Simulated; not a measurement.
Isoelectronic series with 23 electrons, all held in the configuration [Ar] 3d5, which need not be the ground one along the series. Method: scalar-relativistic Kohn-Sham, r2SCAN, spin-unpolarised, spherical densities, finite nucleus; meta-GGA in the generalised Kohn-Sham scheme; Fermi nuclear charge, rms radius of each element as measured or else 0.836 A^(1/3) + 0.57 fm; computed with a radial shooting solver on a logarithmic mesh with Libxc functionals. Total energies (hartree) and orbital eigenvalues (eV) (* marks an orbital that is empty in some or all of the ions):

ion	E (hartree)	4p*	4s*	3d	3p
Au56+	-16083.8089	-3168.346	-3390.985	-5574.496	-6113.621
Po61+	-18517.8251	-3739.359	-4020.155	-6548.990	-7178.903
Ac66+	-21175.0774	-4361.862	-4716.132	-7603.606	-8339.045
Pu71+	-24073.3235	-5037.306	-5484.370	-8739.099	-9597.112
Es76+	-27237.3131	-5767.283	-6332.155	-9956.251	-10956.44
Rf81+	-30692.9629	-6553.560	-7267.682	-11255.95	-12420.77
Mt86+	-34477.2912	-7398.070	-8302.105	-12639.09	-13994.15
Fl91+	-38635.0603	-8302.940	-9449.105	-14106.66	-15681.05

Time and hardware: 8 timed runs behind this took 0.07 to 0.08 s of wall time each (median 0.07 s), on one thread (processor not recorded).
